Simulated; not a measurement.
Reactions of `OC(F)(F)[SiH3]`.

Gas-phase electronic energies from the program, PBE0-D4/def2-TZVP geometries. CCSD(T)/CBS adds triple-zeta CCSD(T) − MP2 to the extrapolated MP2 energy (def2 sets, frozen cores). This one scheme is used for every species. DFT in def2-TZVPP. B3LYP here is the variant with VWN-RPA as its local correlation; programs differ in this. Elements past krypton have def2 core potentials. For Te outer-core shells are correlated without core-valence functions, which leaves a few kJ/mol of doubt a bond. Each species was taken in one conformer, which may not be the lowest.

```csv
reaction,MP2/CBS(def2) (kJ/mol),B3LYP-D4 (kJ/mol)
`OC(F)(F)[SiH3]` + `[NH2][Al]([NH2])[OH]` → `[NH2][Al]([NH2])[O][SiH3]` + `OC(F)F`,-150,-146
`OC(F)(F)[SiH3]` + `CB(O)CN` → `N[SiH2]C(O)(F)F` + `CB(C)O`,-156,-147
`OC(F)(F)[SiH3]` + H–F → `OC(F)(F)F` + SiH₄,12,-2
`OC(F)(F)[SiH3]` + `[SiH3]OCS` → `[SiH3]OCS[SiH3]` + `OC(F)F`,-96,-86
`OC(F)(F)[SiH3]` + HCl → `OC(F)(F)Cl` + SiH₄,42,41
`OC(F)(F)[SiH3]` + `[BH2][AlH2]` → `[BH2][AlH][SiH3]` + `OC(F)F`,-38,-41
`OC(F)(F)[SiH3]` + `CC(F)S` → `CC(F)S[SiH3]` + `OC(F)F`,-90,-81
`OC(F)(F)[SiH3]` + `OC[TeH]` → `[SiH3]OC[TeH]` + `OC(F)F`,-124,-117
`OC(F)(F)[SiH3]` + HCl → `FC(F)([SiH3])Cl` + H₂O,24,34
`OC(F)(F)[SiH3]` + `OB(O)O` → `OB(O)O[SiH3]` + `OC(F)F`,-126,-120
```

(1) Give the CCSD(T)/CBS values in the same order. (Best estimate.)

Largest T1 diagnostic: 0.013, for `[BH2][AlH][SiH3]`.

Results:

(1) The program gave: -146, -149, 5, -89, 43, -43, -84, -118, 30, -122 kJ/mol.

Wall-clock times of runs on species here (2 to 13 atoms): PBE0-D4/def2-TZVPP single point (24 runs), 0.15 to 7 s each; PBE0-D4/def2-TZVP vibrational analysis (17 runs), 0.8 s to 4.3 min each. They ran on 2 to 4 threads of various AMD EPYC, Arm Neoverse and Intel Xeon processors (where recorded). Some hosts were shared, and the program was a development build.
